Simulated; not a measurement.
Consider the redistribution: `[CH3][SnH2][SeH]` + `B[CH2][GeH2][Cl]` → `[Cl][SnH2][SeH]` + `B[CH2][GeH2][CH3]`.

Calculated with an electronic-structure code (gas phase, PBE0-D4/def2-TZVP geometries, no zero-point term in ΔE). CCSD(T)/CBS is the MP2 limit (def2-TZVPP, def2-QZVPP) plus CCSD(T) − MP2 in def2-TZVPP, frozen cores. Functionals use def2-TZVPP. B3LYP here is the variant with VWN-RPA as its local correlation; programs differ in this. def2 core potentials past Kr. For Ge, Se, Sn outer-core shells are correlated without core-valence functions, which leaves a few kJ/mol of doubt a bond. Scalar relativity is left out up to krypton. One conformer a species, not always the lowest.

Task: Is it downhill or uphill in electronic energy at CCSD(T)/CBS, and by how much? (Estimate.)

Result: the program gave: Downhill: ΔE = -21.2 kJ/mol.

Task: What do these levels give: B3LYP-D4, PBE, B3LYP, HF/def2-TZVPP, SCS-MP2/def2-QZVPP, HF/CBS(def2)? (Best estimate.)

Result: the program gave: B3LYP-D4 -21.0, PBE -24.3, B3LYP -20.0, HF/def2-TZVPP -11.8, SCS-MP2/def2-QZVPP -17.6, HF/CBS(def2) -12.5 kJ/mol.

Largest T1 diagnostic among the species: 0.011.

In def2-TZVPP, CCSD(T) changes the Hartree–Fock value by −5.7 kJ/mol (the triples alone add −1.1 kJ/mol) and MP2 changes it by −5.4 kJ/mol.

Wall times of runs on species here (6 to 13 atoms): PBE0-D4/def2-TZVPP single point (4 runs), 2.9 to 3.6 s each; PBE0-D4/def2-TZVP vibrational analysis (3 runs), 1.7 to 11 min each. They ran on 2 to 4 threads of Arm Neoverse V1 or Arm Neoverse V2 (where recorded). Some hosts were shared with other jobs. The program was a development build.
